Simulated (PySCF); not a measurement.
An unknown shows these calculated signals:

¹H NMR (500 MHz, computed): δ 7.72 (d, J = 4.0 Hz, 1H), 7.60 (d, J = 2.1 Hz, 1H), 6.75 (dd, J = 4.0, 2.1 Hz, 1H), 5.91 (br s, 1H).

¹³C{¹H} NMR (computed): δ 169.8 (C), 158.2 (CH), 157.2 (C), 134.1 (CH), 123.1 (CH).

Method: GIAO CAM-B3LYP/pcSseg-2 shieldings, J: B3LYP/pcJ-1 (without the spin–dipole term), geometry from PBE0-D3(BJ)/def2-SVP, in PySCF 2.14 (relativity neglected, isolated molecule, one conformer).

Scale: TMS for ¹H (σ = 31.34 ppm), ¹³C (σ = 182.55 ppm) (reference shieldings calculated alike).

Which of these does the molecule contain: a C≡C triple bond, a vinyl group CH=CH2, an OH group, a heteroaromatic ring, an NH or NH2 group, a carboxylic acid?

## Answers


- A C≡C triple bond: no.
- A vinyl group CH=CH2: no.
- An OH group: yes (δH 5.91 (br s)).
- A heteroaromatic ring: yes.
- An NH or NH2 group: no.
- A carboxylic acid: yes (δC 169.8; δH 5.91 (br s)).

The data belong to SMILES O=C(O)c1ccco1, C5H4O3; they needn't prove each group on their own.

Carbon signals by region: 1 in the far downfield region (above 160 ppm), 4 in the sp2 and nitrile region (100–160 ppm). Above 160 ppm: 169.8, carboxylic acid carbon.

Exchangeable OH/NH protons stand at their gas-phase positions; hydrogen bonding in a real sample shifts them, mostly to higher δ. Multiplet labels drop couplings under 1 Hz and merge nearly equal ones. Unscaled 3J(H,H) at this level run about 10 % above measured values. Shifts are as computed, not scaled to solution data. Of 1211 compounds with measured shifts, 218 miss one by over three times the rms of a fit or turn the order of signals round; such compounds aren't used in these exercises. The C=O carbon of an acid or of an amide with N–H lies up to 10 ppm further downfield in solution, through hydrogen bonding that the calculation lacks.

Wall-clock times with 12 atoms in the input: B3LYP/pcJ-1 indirect spin-spin coupling, 26 s; CAM-B3LYP/pcSseg-2 NMR shielding, 58 s. They ran on one thread (processor not recorded). The times give a sense of scale, and aren't a controlled comparison.
